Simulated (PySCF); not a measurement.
## CrSeF4: computed shieldings and shifts

CrSeF4, CrF4Se, point group C4v.

Geometry (Å), atoms numbered from 1 in this order:
```xyz
6

Cr    0.0102   -0.0156   -0.0720
Se    0.0017   -0.0233    1.9984
F     1.6701   -0.0212   -0.4902
F     0.0196    1.6430   -0.4942
F    -1.6458   -0.0078   -0.5055
F     0.0072   -1.6711   -0.5057
```

GIAO calculations in PySCF 2.14.0 with density-fitted response routines on the PBE0-D3(BJ)/def2-SVP structure: isolated species, non-relativistic, equivalent atoms averaged; basis pcSseg-1 (pcSseg-2 on Cr).

Problem. Give the isotropic shieldings (ppm) with B3LYP, PBE, PBE0.

Solution. 
| atoms | environment | B3LYP | PBE | PBE0 |
| --- | --- | --- | --- | --- |
| Se2 | selenium bonded to Cr | -4651 | -2197 | -5109 |
| Cr1 | Cr bonded to 4 F, Se | -5226 | -3883 | -5475 |
| F3/F4/F5/F6 | fluorine bonded to Cr | -326.3 | -357.3 | -312.3 |
| HOMO–LUMO gap (eV) | – | 3.28 | 1.51 | 3.77 |

Problem. And the chemical shifts, against references computed in the same way?

Solution. 
```csv
atoms,"nucleus, reference",B3LYP,PBE,PBE0
Se2,"⁷⁷Se, Me2Se",6331,3867,6879
Cr1,"⁵³Cr, CrO4 2-",2385,1519,2582
F3/F4/F5/F6,"¹⁹F, CFCl3",498.2,502.1,489.6
```

Problem. Which part of the shielding of Se2 depends on the functional?

Solution. Diamagnetic: B3LYP 2997, PBE 2997, PBE0 2996 ppm; paramagnetic: B3LYP -7648, PBE -5194, PBE0 -8105 ppm. The diamagnetic part, set mainly by inner electrons, hardly moves; the paramagnetic part goes with low-lying magnetically allowed excitations and carries the spread.

Relativistic effects, spin–orbit coupling among them, are left out; they matter for Se and for the light atoms bonded to it. Unscaled 19F shifts against computed CFCl3 carry errors that often reach 10 to 50 ppm.

Wall time of the runs with 6 atoms in the input: B3LYP/pcSseg-1 Cr:pcSseg-2 NMR shielding, 45 s; PBE0/pcSseg-1 Cr:pcSseg-2 NMR shielding, 72 s; PBE/pcSseg-1 Cr:pcSseg-2 NMR shielding, 3.7 min. They ran on one thread of AMD EPYC. Each time covers all that its run computed. The hosts were shared, so the times are rough.
